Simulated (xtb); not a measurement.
xtb input:

```bash
xtb mol.xyz --gfn 1 --sp --chrg -1 --uhf 0
```
mol.xyz:
```
7

C     -0.95273326    -0.39101067     0.05280863
C      0.45723761    -0.10827798     0.51663460
Cl     1.25883918    -1.79896242     0.05950799
Cl     1.14772050     1.09116141    -0.77441006
Cl    -2.08758265     0.98740733     0.53967869
H     -1.11745911    -0.49839477    -1.02245373
H     -1.33217657    -1.25918047     0.58459201
```

**Question.** Which total energy does the run end on?

**Answer.** -18.25221 Eh (GFN1-xTB).

It need not be the lowest isomer of its formula. Whether it binds its extra electron was not tested at this geometry.
